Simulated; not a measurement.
All-electron atom: Ti III in [Ne] 3s2 3p5.75 3d2 4s0.25 (fractional occupations, a model configuration). Calculated with a radial shooting solver on a logarithmic mesh with Libxc functionals: scalar-relativistic Kohn-Sham, LDA (Slater exchange, Perdew-Wang correlation), spin-unpolarised, spherical densities, finite nucleus; Fermi nuclear charge, rms radius 3.5921 fm.

Local quantities along the radius. ELF = 1/(1 + alpha^2) is the electron localisation function; alpha = (tau - tau_W)/tau_unif compares the Pauli kinetic energy density with that of the uniform gas; s = |grad rho|/(2 (3 pi^2)^(1/3) rho^(4/3)) is the reduced gradient. tau is taken from the large components.

r (bohr),ELF,alpha,s
0.003473,1.000,0.01476,0.4442
0.003979,1.000,0.01508,0.4397
0.004595,1.000,0.01553,0.4365
0.005265,1.000,0.01606,0.4349
0.00608,1.000,0.01678,0.4346
0.007022,1.000,0.01767,0.4358
0.008045,1.000,0.01873,0.4384
0.009291,1.000,0.02013,0.4426
0.01064,1.000,0.02180,0.4483
0.01229,0.999,0.02405,0.4562
0.01408,0.999,0.02677,0.4656
0.01627,0.999,0.03053,0.4779
0.01878,0.999,0.03555,0.4930
0.02152,0.998,0.04197,0.5103
0.02485,0.997,0.05138,0.5323
0.02848,0.996,0.06399,0.5571
0.03289,0.993,0.08351,0.5882
0.03768,0.988,0.1112,0.6227
0.04351,0.976,0.1568,0.6645
0.05025,0.950,0.2306,0.7106
0.05757,0.894,0.3437,0.7545
0.06649,0.776,0.5375,0.7924
0.07617,0.599,0.8175,0.8042
0.08797,0.407,1.207,0.7664
0.1008,0.294,1.548,0.6667
0.1164,0.267,1.656,0.5130
0.1344,0.331,1.423,0.3734
0.154,0.466,1.069,0.3044
0.1779,0.637,0.7553,0.3029
0.2038,0.757,0.5666,0.3493
0.2353,0.825,0.4609,0.4310
0.2696,0.844,0.4292,0.5323
0.3114,0.817,0.4741,0.6647
0.3596,0.692,0.6677,0.8148
0.412,0.426,1.161,0.9264
0.4758,0.180,2.136,0.8710
0.5451,0.129,2.595,0.5720
0.6296,0.246,1.753,0.2819
0.7213,0.526,0.9501,0.2353
0.833,0.747,0.5821,0.3247
0.962,0.817,0.4740,0.4607
1.102,0.812,0.4814,0.6104
1.273,0.750,0.5772,0.7977
1.458,0.621,0.7812,1.014
1.684,0.404,1.214,1.293
1.93,0.203,1.983,1.593
2.228,0.085,3.288,1.907
2.574,0.042,4.752,2.192
2.948,0.031,5.613,2.520
3.405,0.028,5.898,3.135
3.901,0.026,6.155,4.204
4.505,0.020,7.066,6.237
5.162,0.012,9.198,9.739
5.961,0.005,14.33,16.92
6.885,0.001,26.92,32.23
7.887,0.000,59.00,65.33

On this mesh the ELF has minima near r = 0.12, 0.55 bohr, which separate the shells, and maxima near 0.27 (0.84), 0.96 (0.82).

Self-consistent cycle (total energy in hartree, residual of the potential): 1: -849.389861, 4e+00; 2: -850.246103, 2e+00; 3: -850.580898, 2e-01; 4: -850.583232, 2e-01; 5: -850.586975, 4e-03; 6: -850.586989, 2e-03; 7: -850.586990, 1e-04; 8: -850.586989, 4e-05; 9: -850.586989, 2e-05; 10: -850.586989, 7e-06; 11: -850.586989, 9e-07; 12: -850.586989, 2e-07; 13: -850.586989, 7e-09; 14: -850.586989, 9e-11.

Cost: the run behind this took 0.1 s (wall time) on one thread (processor not recorded).
